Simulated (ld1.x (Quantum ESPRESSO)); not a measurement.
**Building the PAW potential for Lu (Z = 71) (LDA (PZ), scalar-relativistic).**

ld1.x (Quantum ESPRESSO) 7.5 was run on this input:

```
&input
   title='Lu', zed=71., rel=1, dft='PZ', iswitch=3,
   config='[Xe] 4f14 5d1 6s2 6p0',
   nld=4, rlderiv=3.40, eminld=-6.0, emaxld=5.0, deld=0.02
 /
 &inputp
   pseudotype=3, lpaw=.true., tm=.true., lloc=-1, rcloc=1.75,
   nlcc=.true., new_core_ps=.true., rcore=0.55,
   which_augfun='BG', rmatch_augfun=0.65,
   file_pseudopw='Lu.UPF', file_wfcaegen='ae.wfc', file_wfcncgen='nc.wfc', file_beta='beta', file_chi='chi', file_wfcusgen='us.wfc'
 /
8
5S  1  0   2.00   0.00  1.50  1.75  0.0
6S  2  0   2.00   0.00  1.50  1.75  0.0
5P  2  1   6.00   0.00  1.85  2.35  0.0
6P  3  1   0.00   0.00  1.85  2.35  0.0
5D  3  2   1.00   0.00  2.40  3.15  0.0
5D  3  2   0.00   5.25  2.40  3.15  0.0
4F  4  3  14.00   0.00  0.85  1.10  0.0
4F  4  3   0.00   1.25  0.85  1.10  0.0
 &test
   configts(1)='4f14 5s2 5p6 5d1 6s2 6p0'
 /
```

Command:

```bash
ld1.x < Lu.in > Lu.out
```

Output (shortened: banner, matrices, multipoles, cross overlaps and the repeated all-electron block are left out):

```
Program LD1 v.7.5
     --------------------------- All-electron run ----------------------------

     Lu
     scalar relativistic calculation

     atomic number is 71.00
     dft =PZ   lsd =0 sic =0 latt =0  beta=0.20 tr2=1.0E-14
     Exchange-correlation= PZ
                           (   1   1   0   0   0   0   0)
     mesh =1271 r(mesh) = 100.71756 a.u. xmin = -7.00 dx = 0.01250
     1 Ry =  13.60569312 eV, c = 137.03599908

     n l     nl                  e(Ry)          e(Ha)          e(eV)
     1 0     1S 1( 2.00)     -4644.4885     -2322.2443    -63191.4853
     2 0     2S 1( 2.00)      -790.6852      -395.3426    -10757.8205
     2 1     2P 1( 6.00)      -695.8508      -347.9254     -9467.5328
     3 0     3S 1( 2.00)      -179.1452       -89.5726     -2437.3948
     3 1     3P 1( 6.00)      -150.6916       -75.3458     -2050.2635
     4 0     4S 1( 2.00)       -35.6144       -17.8072      -484.5583
     4 1     4P 1( 6.00)       -26.2734       -13.1367      -357.4673
     3 2     3D 1(10.00)      -116.4757       -58.2379     -1584.7330
     5 0     5S 1( 2.00)        -4.4972        -2.2486       -61.1876
     5 1     5P 1( 6.00)        -2.3358        -1.1679       -31.7797
     4 2     4D 1(10.00)       -14.0903        -7.0452      -191.7084
     4 3     4F 1(14.00)        -0.7208        -0.3604        -9.8068
     5 2     5D 1( 1.00)        -0.1411        -0.0705        -1.9191
     6 0     6S 1( 2.00)        -0.3534        -0.1767        -4.8077
     6 1     6P 1( 0.00)        -0.1029        -0.0514        -1.3995

     final scf error:  5.0E-15 reached in  33 iterations

     Etot =  -29109.052365 Ry,  -14554.526183 Ha, -396048.833585 eV

     Ekin =   31803.628170 Ry,   15901.814085 Ha,  432710.405079 eV
     Encl =  -71753.383831 Ry,  -35876.691915 Ha, -976254.520934 eV
     Eh   =   11423.360600 Ry,    5711.680300 Ha,  155422.738763 eV
     Exc  =    -582.657305 Ry,    -291.328653 Ha,   -7927.456492 eV

     normalization and overlap integrals

     s(1S/1S) =  1.000000  <r> =   0.0193  <r2> =    0.0005  r(max) =   0.0121
     s(2S/2S) =  1.000000  <r> =   0.0819  <r2> =    0.0079  r(max) =   0.0698
     s(2P/2P) =  1.000000  <r> =   0.0729  <r2> =    0.0065  r(max) =   0.0564
     s(3S/3S) =  1.000000  <r> =   0.2128  <r2> =    0.0518  r(max) =   0.1969
     s(3P/3P) =  1.000000  <r> =   0.2125  <r2> =    0.0523  r(max) =   0.1944
     s(4S/4S) =  1.000000  <r> =   0.4782  <r2> =    0.2583  r(max) =   0.4437
     s(4P/4P) =  1.000000  <r> =   0.5081  <r2> =    0.2939  r(max) =   0.4664
     s(3D/3D) =  1.000000  <r> =   0.1925  <r2> =    0.0435  r(max) =   0.1572
     s(5S/5S) =  1.000000  <r> =   1.1707  <r2> =    1.5449  r(max) =   1.0380
     s(5P/5P) =  1.000000  <r> =   1.3959  <r2> =    2.2236  r(max) =   1.1910
     s(4D/4D) =  1.000000  <r> =   0.5478  <r2> =    0.3485  r(max) =   0.4782
     s(4F/4F) =  1.000000  <r> =   0.7246  <r2> =    0.7014  r(max) =   0.4664
     s(5D/5D) =  1.000000  <r> =   2.8781  <r2> =   10.5858  r(max) =   1.8447
     s(6S/6S) =  1.000000  <r> =   3.6091  <r2> =   14.8717  r(max) =   3.0036
     s(6P/6P) =  1.000000  <r> =   5.2943  <r2> =   32.5320  r(max) =   4.3160

     ------------------------ End of All-electron run ------------------------

     --------------------- Generating PAW atomic setup --------------------

      Generating local potential from pseudized AE potential:
      Matching radius rcloc =   1.7500

      Local pseudo, rcloc= 1.755 Estimated cut-off energy=     8.10 Ry

      Computing core charge for nlcc:

       r > 0.56 : true rho core
      Core charge pseudized with two Bessel functions
      Integrated core pseudo-charge :  25.19
      Wfc-us  5S rcutus= 1.755  Estimated cut-off energy=    17.54 Ry
      Wfc-us  6S rcutus= 1.755  Estimated cut-off energy=    34.58 Ry
      Wfc-us  5P rcutus= 2.369  Estimated cut-off energy=    15.35 Ry
      Wfc-us  6P rcutus= 2.369  Estimated cut-off energy=    28.71 Ry
      Wfc-us  5D rcutus= 3.118  Estimated cut-off energy=    11.78 Ry
      Wfc-us  5D rcutus= 3.118  Estimated cut-off energy=    18.47 Ry
      Wfc-us  4F rcutus= 1.091  Estimated cut-off energy=   133.46 Ry
      Wfc-us  4F rcutus= 1.091  Estimated cut-off energy=   184.47 Ry

     Required augmentation: BG   radius:    0.650000
     Message from routine us2paw:
     WARNING: using Bloechl style augmentation functions is not a good idea, as analytical overlap are not implemented in pwscf: use BESSEL or GAUSS instead.
     Message from routine us2paw:
     WARNING: using Bloechl style augmentation functions is not a good idea, as analytical overlap are not implemented in pwscf: use BESSEL or GAUSS instead.
     Message from routine us2paw:
     WARNING: using Bloechl style augmentation functions is not a good idea, as analytical overlap are not implemented in pwscf: use BESSEL or GAUSS instead.
     Message from routine us2paw:
     WARNING: using Bloechl style augmentation functions is not a good idea, as analytical overlap are not implemented in pwscf: use BESSEL or GAUSS instead.
     [... 1 repeated lines left out ...]
     WARNING: using Bloechl style augmentation functions is not a good idea, as analytical overlap are not implemented in pwscf: use BESSEL or GAUSS instead.
     [... 1 repeated lines left out ...]
     WARNING: using Bloechl style augmentation functions is not a good idea, as analytical overlap are not implemented in pwscf: use BESSEL or GAUSS instead.
     [... 1 repeated lines left out ...]
     WARNING: using Bloechl style augmentation functions is not a good idea, as analytical overlap are not implemented in pwscf: use BESSEL or GAUSS instead.
     [... 1 repeated lines left out ...]
     WARNING: using Bloechl style augmentation functions is not a good idea, as analytical overlap are not implemented in pwscf: use BESSEL or GAUSS instead.
     [... 1 repeated lines left out ...]
     WARNING: using Bloechl style augmentation functions is not a good idea, as analytical overlap are not implemented in pwscf: use BESSEL or GAUSS instead.
     [... 1 repeated lines left out ...]
     WARNING: using Bloechl style augmentation functions is not a good idea, as analytical overlap are not implemented in pwscf: use BESSEL or GAUSS instead.
     [... 1 repeated lines left out ...]
     WARNING: using Bloechl style augmentation functions is not a good idea, as analytical overlap are not implemented in pwscf: use BESSEL or GAUSS instead.
     [... 1 repeated lines left out ...]
     WARNING: using Bloechl style augmentation functions is not a good idea, as analytical overlap are not implemented in pwscf: use BESSEL or GAUSS instead.
     [... 1 repeated lines left out ...]
     WARNING: using Bloechl style augmentation functions is not a good idea, as analytical overlap are not implemented in pwscf: use BESSEL or GAUSS instead.
     [... 1 repeated lines left out ...]
     WARNING: using Bloechl style augmentation functions is not a good idea, as analytical overlap are not implemented in pwscf: use BESSEL or GAUSS instead.
     [... 1 repeated lines left out ...]
     WARNING: using Bloechl style augmentation functions is not a good idea, as analytical overlap are not implemented in pwscf: use BESSEL or GAUSS instead.
     [... 1 repeated lines left out ...]
     WARNING: using Bloechl style augmentation functions is not a good idea, as analytical overlap are not implemented in pwscf: use BESSEL or GAUSS instead.
     [... 1 repeated lines left out ...]
     WARNING: using Bloechl style augmentation functions is not a good idea, as analytical overlap are not implemented in pwscf: use BESSEL or GAUSS instead.
     [... 1 repeated lines left out ...]
     WARNING: using Bloechl style augmentation functions is not a good idea, as analytical overlap are not implemented in pwscf: use BESSEL or GAUSS instead.
     [... 1 repeated lines left out ...]
     WARNING: using Bloechl style augmentation functions is not a good idea, as analytical overlap are not implemented in pwscf: use BESSEL or GAUSS instead.
     [... 1 repeated lines left out ...]
     WARNING: using Bloechl style augmentation functions is not a good idea, as analytical overlap are not implemented in pwscf: use BESSEL or GAUSS instead.
     [... 1 repeated lines left out ...]
     WARNING: using Bloechl style augmentation functions is not a good idea, as analytical overlap are not implemented in pwscf: use BESSEL or GAUSS instead.
     [... 1 repeated lines left out ...]
     WARNING: using Bloechl style augmentation functions is not a good idea, as analytical overlap are not implemented in pwscf: use BESSEL or GAUSS instead.
     [... 1 repeated lines left out ...]
     WARNING: using Bloechl style augmentation functions is not a good idea, as analytical overlap are not implemented in pwscf: use BESSEL or GAUSS instead.
     [... 1 repeated lines left out ...]
     WARNING: using Bloechl style augmentation functions is not a good idea, as analytical overlap are not implemented in pwscf: use BESSEL or GAUSS instead.
     [... 1 repeated lines left out ...]
     WARNING: using Bloechl style augmentation functions is not a good idea, as analytical overlap are not implemented in pwscf: use BESSEL or GAUSS instead.
     [... 1 repeated lines left out ...]
     WARNING: using Bloechl style augmentation functions is not a good idea, as analytical overlap are not implemented in pwscf: use BESSEL or GAUSS instead.
     [... 1 repeated lines left out ...]
     WARNING: using Bloechl style augmentation functions is not a good idea, as analytical overlap are not implemented in pwscf: use BESSEL or GAUSS instead.
     [... 1 repeated lines left out ...]
     WARNING: using Bloechl style augmentation functions is not a good idea, as analytical overlap are not implemented in pwscf: use BESSEL or GAUSS instead.
     [... 1 repeated lines left out ...]
     WARNING: using Bloechl style augmentation functions is not a good idea, as analytical overlap are not implemented in pwscf: use BESSEL or GAUSS instead.
     [... 1 repeated lines left out ...]
     WARNING: using Bloechl style augmentation functions is not a good idea, as analytical overlap are not implemented in pwscf: use BESSEL or GAUSS instead.
     Gaussians generated with zeta:    79.964867

     Estimated PAW energy =-1062.364380 Ryd

     ------------------- End of pseudopotential generation -------------------

     Computing logarithmic derivative in   3.38241
     Computing logarithmic derivative in   3.38241
     Computing the partial wave expansion
     R is outside the sphere for l=    0 j= 0.00
     R is outside the sphere for l=    0 j= 0.00
     R is outside the sphere for l=    1 j= 0.00
     R is outside the sphere for l=    1 j= 0.00
     R is outside the sphere for l=    2 j= 0.00
     R is outside the sphere for l=    2 j= 0.00
     R is outside the sphere for l=    3 j= 0.00
     R is outside the sphere for l=    3 j= 0.00

     ---------------------- Testing the pseudopotential ----------------------

     Lu
     scalar relativistic calculation

     atomic number is 71.00   valence charge is 25.00
     dft = SLA  PZ   NOGX NOGC   lsd =0 sic =0 latt =0  beta=0.20 tr2=1.0E-14
     mesh =1271 r(mesh) = 100.71756 xmin = -7.00 dx = 0.01250

     n l     nl             e AE (Ry)        e PS (Ry)    De AE-PS (Ry)
     4 3     4F   1(14.00)       -0.72079       -0.72083        0.00004
     1 0     5S   1( 2.00)       -4.49721       -4.49711       -0.00009
     2 1     5P   1( 6.00)       -2.33576       -2.33576       -0.00000
     3 2     5D   1( 1.00)       -0.14105       -0.14102       -0.00003
     2 0     6S   1( 2.00)       -0.35336       -0.35335       -0.00001
     3 1     6P   1( 0.00)       -0.10286       -0.10287        0.00000

     eps = 3.0E-16  iter = 18

     Etot =  -29109.052365 Ry,  -14554.526183 Ha, -396048.833585 eV
     Etotps = -1062.364376 Ry,    -531.182188 Ha,  -14454.203687 eV

     Ekin =     986.462909 Ry,     493.231455 Ha,   13421.511623 eV
     Encl =   -1995.724544 Ry,    -997.862272 Ha,  -27153.215704 eV
     Ehrt =     529.554388 Ry,     264.777194 Ha,    7204.954496 eV
     Ecxc =    -582.657130 Ry,    -291.328565 Ha,   -7927.454102 eV
     (Ecc =    -103.302745 Ry,     -51.651373 Ha,   -1405.505450 eV)

     ---------------------- End of pseudopotential test ----------------------
```

The ghost test of this file was not conclusive. Its overlap operator is not positive definite in a basis up to 400 Ry (lowest eigenvalue s -0.35, p -0.32), so the file is unfit for use: the generalised eigenproblem breaks down once the basis is large enough, and its test numbers describe a broken file.

Generation and configuration tests took about 5.1 s on one core of a shared server CPU.

Transferability test of the new file with ld1.x, input:

```
&input
   title='Lu', zed=71., rel=1, dft='PZ', iswitch=2,
   config='[Xe] 4f14 5d1 6s2 6p0'
 /
 &test
   file_pseudo='Lu.UPF', nconf=10,
   configts(1)='4f14 5s2 5p6 5d1 6s2 6p0',
   configts(2)='4f14 5s2 5p6 5d1 6s1 6p0',
   configts(3)='4f14 5s2 5p6 5d1 6s0 6p0',
   configts(4)='4f14 5s2 5p6 5d0 6s0 6p0',
   configts(5)='4f14 5s2 5p6 5d0 6s2 6p0',
   configts(6)='4f14 5s2 5p6 5d1 6s1.5 6p0',
   configts(7)='4f13 5s2 5p6 5d0 6s0 6p0',
   configts(8)='4f14 5s2 5p6 5d1.5 6s1.5 6p0',
   configts(9)='4f14 5s2 5p6 5d1 6s2 6p0', lsdts(9)=1,
   configts(10)='4f14 5s2 5p6 5d1 6s1 6p0', lsdts(10)=1
 /
```

```bash
ld1.x < Lu.test.in > Lu.test.out
```

Pseudopotential blocks of its output, shortened (energy terms left out; the distinct warnings before each block abridged to one line each):

```
     ---------------------- Testing the pseudopotential ----------------------

     n l     nl             e AE (Ry)        e PS (Ry)    De AE-PS (Ry)
     4 3     4F   1(14.00)       -0.72079       -0.72083        0.00004
     1 0     5S   1( 2.00)       -4.49721       -4.49711       -0.00009
     2 1     5P   1( 6.00)       -2.33576       -2.33576       -0.00000
     3 2     5D   1( 1.00)       -0.14105       -0.14102       -0.00003
     2 0     6S   1( 2.00)       -0.35336       -0.35335       -0.00001
     3 1     6P   1( 0.00)       -0.10286       -0.10287        0.00000

     eps = 2.8E-16  iter = 18

     Etot =  -29109.052365 Ry,  -14554.526183 Ha, -396048.833585 eV
     Etotps = -1062.364376 Ry,    -531.182188 Ha,  -14454.203686 eV

     ---------------------- End of pseudopotential test ----------------------

          ---------------------- Testing the pseudopotential ----------------------

     n l     nl             e AE (Ry)        e PS (Ry)    De AE-PS (Ry)
     4 3     4F   1(14.00)       -1.22190       -1.20274       -0.01916  !
     1 0     5S   1( 2.00)       -4.99902       -5.00072        0.00170
     2 1     5P   1( 6.00)       -2.83679       -2.82789       -0.00890  !
     3 2     5D   1( 1.00)       -0.59913       -0.59579       -0.00334
     2 0     6S   1( 1.00)       -0.77129       -0.77314        0.00185
     3 1     6P   1( 0.00)       -0.45342       -0.45722        0.00380

     eps = 4.9E-15  iter = 26

     Etot =  -29108.495180 Ry,  -14554.247590 Ha, -396041.252695 eV
     Etotps = -1061.806127 Ry,    -530.903064 Ha,  -14446.608325 eV
     dEtot_ae =       0.557185 Ry
     dEtot_ps =       0.558249 Ry,   Delta E=      -0.001064 Ry

     ---------------------- End of pseudopotential test ----------------------

          ---------------------- Testing the pseudopotential ----------------------

     n l     nl             e AE (Ry)        e PS (Ry)    De AE-PS (Ry)
     4 3     4F   1(14.00)       -1.81128       -1.77029       -0.04099  !
     1 0     5S   1( 2.00)       -5.58983       -5.59187        0.00204
     2 1     5P   1( 6.00)       -3.42411       -3.40630       -0.01782  !
     3 2     5D   1( 1.00)       -1.12740       -1.11956       -0.00785  !
     2 0     6S   1( 0.00)       -1.22572       -1.23079        0.00507  !
     3 1     6P   1( 0.00)       -0.83834       -0.85087        0.01253  !

     eps = 7.0E-15  iter = 33

     Etot =  -29107.497667 Ry,  -14553.748834 Ha, -396027.680838 eV
     Etotps = -1060.805017 Ry,    -530.402509 Ha,  -14432.987527 eV
     dEtot_ae =       1.554698 Ry
     dEtot_ps =       1.559359 Ry,   Delta E=      -0.004661 Ry

     ---------------------- End of pseudopotential test ----------------------

          Warning: convergence not achieved
     Warning: n=2, l=1 expected 0 nodes, found 1
     Warning: n=4, l=3 expected 0 nodes, found 1
     ---------------------- Testing the pseudopotential ----------------------

     n l     nl             e AE (Ry)        e PS (Ry)    De AE-PS (Ry)
     4 3     4F   1(14.00)       -2.68764       -2.75417        0.06653  !
     1 0     5S   1( 2.00)       -6.46921       -6.46957        0.00036
     2 1     5P   1( 6.00)       -4.28182       -4.32274        0.04092  !
     3 2     5D   1( 0.00)       -1.86135       -1.88876        0.02741  !
     2 0     6S   1( 0.00)       -1.80175       -1.79717       -0.00458
     3 1     6P   1( 0.00)       -1.32047       -1.30301       -0.01747  !

     eps = 4.0E-02  iter =201

     Etot =  -29106.012082 Ry,  -14553.006041 Ha, -396007.468428 eV
     Etotps = -1059.413800 Ry,    -529.706900 Ha,  -14414.059053 eV
     dEtot_ae =       3.040283 Ry
     dEtot_ps =       2.950576 Ry,   Delta E=       0.089707 Ry

     ---------------------- End of pseudopotential test ----------------------
```

The test run then stopped with an error in new_paw_hamiltonian: “negative rho”.
